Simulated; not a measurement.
Reactions of `C[SiH2][AlH][AlH2]`.

Gas-phase electronic energies from the program, PBE0-D4/def2-TZVP geometries. CCSD(T)/CBS is the MP2 limit (def2-TZVPP, def2-QZVPP) plus CCSD(T) − MP2 in def2-TZVPP, frozen cores. This one scheme is used for every species, atoms too. For atomizations the MP2-based limit and the directly extrapolated one differ by several kJ/mol either way, and by 10 to 25 for some Ge, Se and Sn compounds, so smaller differences from it don't rank the levels. DFT in def2-TZVPP. No spin–orbit coupling; open shells (•) take unrestricted orbitals. Spin–orbit coupling would lower the free atoms: a little for Al, C, Si. Elements past krypton have def2 core potentials. Bonds to Se, Sn are less sure, by a few kJ/mol each and by 10 to 20 or more in all where they break to atoms, as the def2 sets lack core-valence functions. Scalar relativity is left out up to krypton. One conformer a species, not always the lowest.

```csv
reaction,ωB97M-V (kJ/mol),MP2/CBS(def2) (kJ/mol)
`C[SiH2][AlH][AlH2]` + H₂Se → `[AlH2][AlH][SeH]` + `C[SiH3]`,-135,-146
`C[SiH2][AlH][AlH2]` + CH₄ → `[CH3][AlH][SiH2]C` + `[AlH3]`,3,6
`C[SiH2][AlH][AlH2]` + `[SnH4]` → `C[SiH2][AlH][SnH3]` + `[AlH3]`,-47,-57
`C[SiH2][AlH][AlH2]` + NH₃ → `[NH2][AlH][AlH2]` + `C[SiH3]`,-102,-106
`C[SiH2][AlH][AlH2]` + silanol → `C[SiH2][AlH][O][SiH3]` + `[AlH3]`,-169,-172
`C[SiH2][AlH][AlH2]` + ethane → `C[CH2][AlH][AlH2]` + `C[SiH3]`,12,11
`C[SiH2][AlH][AlH2]` + `BC` → `C[BH][AlH][AlH2]` + `C[SiH3]`,27,31
`C[SiH2][AlH][AlH2]` + H–F → `C[SiH2][AlH][F]` + `[AlH3]`,-194,-192
`C[SiH2][AlH][AlH2]` + `CC[SiH3]` → `C[CH]([SiH3])[AlH][AlH2]` + `C[SiH3]`,-5,-10
`C[SiH2][AlH][AlH2]` → 2 Al• + C• + 8 H• + Si•,3467,3451
```

Task: Give the CCSD(T)/CBS values in the same order. (An estimate is asked.)

Result: the program gave: -134, 15, -46, -97, -159, 18, 29, -180, 0, 3482 kJ/mol.

Largest T1 diagnostic: 0.018, for Al•.

Wall times of runs on species here (2 to 15 atoms): PBE0-D4/def2-TZVPP single point (21 runs), 0.15 to 6.5 s each; B97M-V/def2-TZVPP single point (18 runs), 0.45 to 17 s each; wB97M-V/def2-TZVPP single point (21 runs), 0.55 to 22 s each; PBE0-D4/def2-TZVP relaxation (21 runs), 0.76 s to 2.4 min each; MP2/def2-QZVPP single point (12 runs), 4.3 to 39 s each; PBE0-D4/def2-TZVP vibrational analysis (18 runs), 1.2 s to 5.3 min each. They ran on 2 to 4 threads of various AMD EPYC, Arm Neoverse and Intel Xeon processors (where recorded). Some hosts were shared, and the program was a development build.
